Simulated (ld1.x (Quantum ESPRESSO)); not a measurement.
# PBE ultrasoft dataset for Hg (Z = 80), scalar-relativistic all-electron reference.

- Element: Hg (Z = 80)
- Generator: ld1.x (Quantum ESPRESSO) 7.5
- Type: ultrasoft
- Functional: PBE
- Relativity: scalar-relativistic
- Frozen core: [Kr] 4d10
- Valence charge: 34
- Reference configuration: 4f14 5s2 5p6 5d10 6s2 6p0
- Partial waves: 5s (bound): rcut 1.15, rcutus 1.50 bohr; 6s (bound): rcut 1.15, rcutus 1.50 bohr; 5p (bound): rcut 1.70, rcutus 1.95 bohr; 6p (bound, empty): rcut 1.70, rcutus 1.95 bohr; 5d (bound): rcut 1.45, rcutus 1.95 bohr; 5d channel at 0.95 Ry: rcut 1.45, rcutus 1.95 bohr; 4f (bound): rcut 0.90, rcutus 1.05 bohr; 4f channel at -5.95 Ry: rcut 0.90, rcutus 1.05 bohr
- Local potential: all-electron potential smoothed inside 1.10 bohr (lloc = -1)
- Core correction: Bessel-smoothed model core, default radius (core density twice the valence density)
- Augmentation charge: PSQ, inside the norm-conserving radii

All-electron outer shells of the reference configuration (PBE, scalar-relativistic, ld1.x):

```tsv
shell	level (eV)	outermost node (bohr)	outermost maximum (bohr)
4p	-576.84	0.22	0.39
4d	-348.74	0.20	0.40
5s	-118.18	0.47	0.82
4f	-95.89	–	0.37
5p	-66.52	0.51	0.93
5d	-9.86	0.55	1.17
6s	-6.82	1.08	2.21
6p	-1.05	1.28	3.34
```

**Question.** Does this generation succeed?

**Answer.** No. ld1.x (Quantum ESPRESSO) 7.5 stopped with "compute_chi: chi too large beyond r_c": the function χ = (ε − T − V_loc)φ does not vanish beyond the cutoff radius.

The run behind this lasted 0.19 s of wall time on one thread (processor not recorded).
